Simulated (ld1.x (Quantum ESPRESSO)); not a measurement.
# Building the PAW potential for tellurium (LDA (PZ), scalar-relativistic).

ld1.x (Quantum ESPRESSO) 7.5 was run on this input:

```
&input
   title='Te', zed=52., rel=1, dft='PZ', iswitch=3,
   config='[Kr] 4d10 5s2 5p3.75',
   nld=2, rlderiv=1.75, eminld=-3.0, emaxld=5.0, deld=0.02
 /
 &inputp
   pseudotype=3, lpaw=.true., tm=.true., lloc=-1, rcloc=1.15,
   nlcc=.true., rcore=0.75,
   which_augfun='BESSEL', rmatch_augfun=1.05,
   file_pseudopw='Te.UPF', file_wfcaegen='ae.wfc', file_wfcncgen='nc.wfc', file_beta='beta', file_chi='chi', file_wfcusgen='us.wfc'
 /
4
5S  1  0   2.00   0.00  1.30  1.50  0.0
5S  1  0   0.00   1.35  1.30  1.50  0.0
5P  2  1   3.75   0.00  1.50  1.60  0.0
5P  2  1   0.00   2.50  1.50  1.60  0.0
 &test
   configts(1)='5s2 5p3.75'
 /
```

Command:

```bash
ld1.x < Te.in > Te.out
```

Resulting log (shortened: banner, matrices, multipoles, cross overlaps and the repeated all-electron block are left out):

```
[... start of the log left out ...]
     s(4S/4S) =  1.000000  <r> =   0.7646  <r2> =    0.6613  r(max) =   0.7038
     s(4P/4P) =  1.000000  <r> =   0.8213  <r2> =    0.7699  r(max) =   0.7399
     s(3D/3D) =  1.000000  <r> =   0.2970  <r2> =    0.1045  r(max) =   0.2372
     s(4D/4D) =  1.000000  <r> =   0.9729  <r2> =    1.1138  r(max) =   0.8076
     s(5S/5S) =  1.000000  <r> =   2.0640  <r2> =    4.8360  r(max) =   1.7749
     s(5P/5P) =  1.000000  <r> =   2.6085  <r2> =    7.8541  r(max) =   2.1410

     ------------------------ End of All-electron run ------------------------

     --------------------- Generating PAW atomic setup --------------------

      Generating local potential from pseudized AE potential:
      Matching radius rcloc =   1.1500

      Local pseudo, rcloc= 1.160 Estimated cut-off energy=    18.43 Ry

      Computing core charge for nlcc:

       r > 0.76 : true rho core
       r < 0.76 : rho core = a sin(br)/r    a=  40.13  b=   2.79

      Integrated core pseudo-charge :  21.51
      Wfc-us  5S rcutus= 1.490  Estimated cut-off energy=    53.66 Ry
      Wfc-us  5S rcutus= 1.490  Estimated cut-off energy=    21.01 Ry
      Wfc-us  5P rcutus= 1.606  Estimated cut-off energy=    26.65 Ry
      Wfc-us  5P rcutus= 1.606  Estimated cut-off energy=    30.26 Ry

     Required augmentation: BESSEL   radius:    1.050000
     Suggested rho cutoff for augmentation:  48.21 Ry

 %%%%%%%%%%%%%%%%%%%%%%%%%%%%%%%%%%%%%%%%%%%%%%%%%%%%%%%%%%%%%%%%%%%%%%%%%%%%%%
     Error in routine new_paw_hamiltonian (1):
     negative rho
 %%%%%%%%%%%%%%%%%%%%%%%%%%%%%%%%%%%%%%%%%%%%%%%%%%%%%%%%%%%%%%%%%%%%%%%%%%%%%%

     stopping ...
```

The run stopped because the spherical valence density built from the smooth waves and the augmentation charge turned negative at some radius.

The run took about 0.22 s on one core of a shared server CPU.
